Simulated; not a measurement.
All-electron atom: Hs4+ in [Rn] 5f14 6d4. All-electron calculation, scalar-relativistic Kohn-Sham, Wu-Cohen GGA, spin-polarised, spherical densities, point nucleus; open shells are filled with parallel spins first (spin-orbit coupling, left out, can overturn this in heavy ions). Program: a radial shooting solver on a logarithmic mesh with Libxc functionals.

Radial electron density D(r) = 4 pi r^2 rho(r):

```
   r/bohr * D(r) (the largest magnitude, 224, reaches the edge; | marks zero)
0.0009954 |             *
 0.001168 |               *
  0.00136 |                  *
 0.001583 |                    *
 0.001843 |                       *
 0.002146 |                          *
 0.002498 |                             *
 0.002908 |                                *
 0.003385 |                                   *
 0.003941 |                                     *
 0.004588 |                                       *
 0.005384 |                                        *
 0.006268 |                                        *
 0.007297 |                                       *
 0.008495 |                                      *
 0.009889 |                                    *
  0.01151 |                                  *
   0.0134 |                                  *
   0.0156 |                                   *
  0.01816 |                                      *
  0.02115 |                                           *
  0.02462 |                                                *
  0.02889 |                                                     *
  0.03363 |                                                      *
  0.03915 |                                                    *
  0.04558 |                                               *
  0.05306 |                                           *
  0.06177 |                                           *
  0.07191 |                                              *
  0.08372 |                                                   *
  0.09746 |                                                     *
   0.1135 |                                                 *
   0.1331 |                                         *
    0.155 |                                    *
   0.1804 |                                     *
   0.2101 |                                        *
   0.2446 |                                        *
   0.2847 |                                 *
   0.3314 |                       *
   0.3858 |                *
   0.4492 |               *
   0.5229 |                *
   0.6088 |               *
   0.7144 |           *
   0.8317 |        *
   0.9682 |      *
    1.127 |    *
    1.312 |   *
    1.528 | *
    1.778 |*
     2.07 |*
     2.41 *
    2.806 *
    3.293 *
    3.833 *
    4.462 *
    5.195 *
```

D(r) has 5 maxima, at r = 0.00579, 0.0328, 0.0951, 0.226, 0.519 bohr, and minima at 0.0131, 0.0584, 0.164, 0.439 bohr, inside which lie 1.79, 10.55, 30.36, 63.01 electrons.

Cost: the run behind this took 0.55 s (wall time) on one thread (processor not recorded).
